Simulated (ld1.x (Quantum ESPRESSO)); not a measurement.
## Configuration tests for Es (Z = 99) (TM)

ld1.x (Quantum ESPRESSO) 7.5 input, shortened:

```
&input
   title='Es', zed=99., rel=1, dft='PZ', iswitch=3,
   config='[Rn] 5f11 6d0 7s2 7p0'
 /
 &inputp
   pseudotype=2, tm=.true., lloc=0,
   nlcc=.false.
 /
4
6P  2  1   6.00   0.00  2.75  2.75  0.0
6D  3  2   0.00   0.00  4.20  4.20  0.0
5F  4  3  11.00   0.00  1.40  1.40  0.0
7S  1  0   2.00   0.00  3.10  3.10  0.0
 &test
   configts(1)='5f11 6p6 6d0 7s2 7p0'
 /
```

Energies are relative to the spin-unpolarised reference configuration 5f11 6p6 6d0 7s2 7p0; without spin polarisation the order of configurations can differ from experiment. Spin-polarised rows fill each open shell by Hund’s rule, majority spin first. Not all tests gave a result: 3 of 9 tests not solved or not reliable. Left out of the table: 5f10 6p6 6d0 7s0 7p0 (solver errors, printed error -275 meV); 5f11 6p5 6d0 7s2 7p0 (solver errors, printed error -155 meV); 5f11 6p6 6d0 7s2 7p0 (spin-polarised) (solver errors, printed error +1.1 eV).

```csv
valence configuration,charge,ΔE all-electron (eV),error AE − PS (meV)
5f11 6p6 6d0 7s1 7p0,+1,6.936,-7.1
5f9 6p6 6d0 7s0 7p0,+4,88.533,-1497
5f11 6p6 6d0 7s1.5 7p0,+0.5,2.773,-2.6
5f11 6p6 6d0 7s1 7p0 (spin-polarised),+1,5.547,+1039
```

What are ΔE and the potential's error for 5f11 6p6 6d0 7s0 7p0?

ΔE = 19.681 eV all-electron; the error (AE − PS) is -33 meV.

What are ΔE and the potential's error for 5f10 6p6 6d0 7s2 7p0?

ΔE = 10.777 eV all-electron; the error (AE − PS) is -390 meV.

Timing: the run behind this took 3.9 s (wall time) on one thread (processor not recorded).
